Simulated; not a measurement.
Start from `[NH2][Al]([Cl])[CH2][SiH3]` and change one atom or group to get `[NH2][Al]([Cl])[Cl]`.

PBE0-D4/def2-TZVP geometries, multiplicity 1. Each molecule was computed in one conformer, which needn't be the lowest.

```tsv
property	`[NH2][Al]([Cl])[CH2][SiH3]`
size of the dipole moment (B3LYP/def2-TZVPP) / D	1.66
size of the dipole moment (PBE/def2-TZVPP) / D	1.63
HOMO–LUMO gap (ωB97M-V/def2-TZVPP) / eV	11.36
HOMO–LUMO gap (B3LYP/def2-TZVPP) / eV	6.93
HOMO energy (B3LYP/def2-TZVPP) / eV	-7.45
LUMO energy (ωB97M-V/def2-TZVPP) / eV	1.26
```

(1) What does the change do to each property? (Best estimate.)

## Answers

(1) The calculation gave: 
| property | `[NH2][Al]([Cl])[Cl]` | shift |
| --- | --- | --- |
| size of the dipole moment (B3LYP/def2-TZVPP) / D | 2.31 | 0.65 |
| size of the dipole moment (PBE/def2-TZVPP) / D | 2.32 | 0.69 |
| HOMO–LUMO gap (ωB97M-V/def2-TZVPP) / eV | 11.46 | 0.10 |
| HOMO–LUMO gap (B3LYP/def2-TZVPP) / eV | 6.89 | -0.04 |
| HOMO energy (B3LYP/def2-TZVPP) / eV | -7.76 | -0.31 |
| LUMO energy (ωB97M-V/def2-TZVPP) / eV | 1.05 | -0.21 |

Dipoles are sizes alone; their direction can turn.

B3LYP here is the variant with VWN-RPA as its local correlation; programs differ in this.

Positive LUMOs are unbound, so they and the gaps depend on the basis.

Wall times of runs on species here (6 to 12 atoms): PBE0-D4/def2-TZVPP single point (2 runs), 3.2 to 4.8 s each on 2 to 4 threads; PBE0-D4/def2-TZVP vibrational analysis, 55 s on 2 threads. The processor was Arm Neoverse V1 (where recorded). Some hosts were shared, so the times are rough. The program was a development build.
